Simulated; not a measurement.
Reaction (redistribution): `C[SiH2][SiH2]N` + `B[S][AlH][NH2]` → `BS[SiH2][SiH2]C` + `[NH2][AlH][NH2]`

Program: an electronic-structure code. Geometries: PBE0-D4/def2-TZVP. ΔE: electronic, gas phase. CCSD(T)/CBS is the MP2 limit (def2-TZVPP, def2-QZVPP) plus CCSD(T) − MP2 in def2-TZVPP, frozen cores. This one scheme is used for every species. One conformer a species, not always the lowest.

```
          species  MP2/def2-QZVPP energy (Eh)
 `C[SiH2][SiH2]N`                  -676.23528
 `B[S][AlH][NH2]`                  -722.27855
`BS[SiH2][SiH2]C`                 -1044.08463
`[NH2][AlH][NH2]`                  -354.43101
```

Problem. Work out ΔE.

Solution. ΔE = (-1044.08463) + (-354.43101) − (-676.23528) − (-722.27855) = -0.00181 Eh = -4.8 kJ/mol. CCSD(T)/CBS gives -3.4 kJ/mol.

Largest T1 diagnostic among the species: 0.014.

The D4 term adds −4.2 kJ/mol with B3LYP and −2.5 kJ/mol with PBE0; it sums over pairs of atoms, weighted by their polarisabilities, and B3LYP, whose exchange is more repulsive, gets the larger term. In def2-TZVPP, CCSD(T) changes the Hartree–Fock value by −9.5 kJ/mol (the triples alone add −1.4 kJ/mol) and MP2 changes it by −11.4 kJ/mol.

B3LYP here is the variant with VWN-RPA as its local correlation; programs differ in this.

Wall times of runs on species here (8 to 14 atoms): PBE0-D4/def2-TZVPP single point (4 runs), 1.1 to 3.1 s each on 2 to 4 threads; CCSD(T)/def2-QZVPP single point, 8.8 min on 4 threads. They ran on various AMD EPYC, Arm Neoverse and Intel Xeon processors. The hosts were shared with other jobs. The program was a development build.
